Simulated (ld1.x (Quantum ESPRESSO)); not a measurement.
**thallium (Tl): RRKJ pseudisation with BLYP, scalar-relativistic reference atom.**

Input for ld1.x (Quantum ESPRESSO) 7.5:

```
&input
   title='Tl', zed=81., rel=1, dft='BLYP', iswitch=3,
   config='[Xe] 4f14 5d10 6s2 6p0',
   nld=3, rlderiv=2.05, eminld=-4.0, emaxld=5.0, deld=0.02
 /
 &inputp
   pseudotype=2, tm=.false., rho0=0.01, lloc=0,
   nlcc=.true., rcore=1.00,
   file_pseudopw='Tl.UPF', file_wfcaegen='ae.wfc', file_wfcncgen='nc.wfc', file_beta='beta', file_chi='chi'
 /
3
6P  2  1   0.00   0.00  1.90  1.90  0.0
5D  3  2  10.00   0.00  1.15  1.15  0.0
6S  1  0   2.00   0.00  1.80  1.80  0.0
 &test
   configts(1)='5d10 6s2 6p0'
 /
```

Command:

```bash
ld1.x < Tl.in > Tl.out
```

Output (shortened: banner, matrices, multipoles, cross overlaps and the repeated all-electron block are left out):

```
[... start of the log left out ...]
     s(3P/3P) =  1.000000  <r> =   0.1793  <r2> =    0.0373  r(max) =   0.1642
     s(4S/4S) =  1.000000  <r> =   0.3916  <r2> =    0.1730  r(max) =   0.3699
     s(4P/4P) =  1.000000  <r> =   0.4176  <r2> =    0.1982  r(max) =   0.3889
     s(3D/3D) =  1.000000  <r> =   0.1624  <r2> =    0.0309  r(max) =   0.1327
     s(5S/5S) =  1.000000  <r> =   0.8765  <r2> =    0.8613  r(max) =   0.8030
     s(5P/5P) =  1.000000  <r> =   1.0073  <r2> =    1.1461  r(max) =   0.8986
     s(4D/4D) =  1.000000  <r> =   0.4398  <r2> =    0.2233  r(max) =   0.3938
     s(4F/4F) =  1.000000  <r> =   0.4677  <r2> =    0.2630  r(max) =   0.3563
     s(5D/5D) =  1.000000  <r> =   1.3852  <r2> =    2.2526  r(max) =   1.1113
     s(6S/6S) =  1.000000  <r> =   2.3974  <r2> =    6.5094  r(max) =   2.0504
     s(6P/6P) =  1.000000  <r> =   3.2799  <r2> =   12.2923  r(max) =   2.7334

     ------------------------ End of All-electron run ------------------------

     --------------------- Generating NC pseudopotential ---------------------

      Generating local pot.: lloc=0, matching radius rcloc =   1.8000

      Computing core charge for nlcc:

       r > 1.01 : true rho core
       r < 1.01 : rho core = a sin(br)/r    a=  21.28  b=   2.51

      Integrated core pseudo-charge :  12.68
     Message from routine compute phi:
     negative determinant

      ld=   0.980305 f2ae -0.760048 faenor  0.084405
           1        1282        1281   100.03807317994301

 %%%%%%%%%%%%%%%%%%%%%%%%%%%%%%%%%%%%%%%%%%%%%%%%%%%%%%%%%%%%%%%%%%%%%%%%%%%%%%
     Error in routine compute_chi (1):
     n is too large
 %%%%%%%%%%%%%%%%%%%%%%%%%%%%%%%%%%%%%%%%%%%%%%%%%%%%%%%%%%%%%%%%%%%%%%%%%%%%%%

     stopping ...
```

The run stopped because the Bessel-function wave could not be built (negative determinant in compute_phi), and the routine for χ then failed on it.

The run took about 0.7 s on one core of a shared server CPU.
